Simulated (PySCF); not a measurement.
BH2F, SMILES BF. The structure is a stationary point at PBE0-D3(BJ)/def2-TZVPD.

Method: PBE0-D3(BJ)/def2-TZVPD (PySCF).

Harmonic wavenumbers (cm⁻¹): 1014, 1077, 1178, 1358, 2573, 2677. Rotational constants (GHz): 223.4, 32.30, 28.22; symmetry number 2.

Question: Work out the zero-point energy and the ideal-gas rigid-rotor harmonic-oscillator thermochemistry at 298.15 K and 1 atm.

Answer: ZPE = ½ Σ hcν = ½ × 9877 cm⁻¹ = 14.12 kcal/mol. H − E(el) = 16.55 kcal/mol. Entropy in cal/(mol K): translation 36.31, rotation 16.63, vibration 0.22, total 53.16. G − E(el) = 0.70 kcal/mol. Cp = 8.95 cal/(mol K).
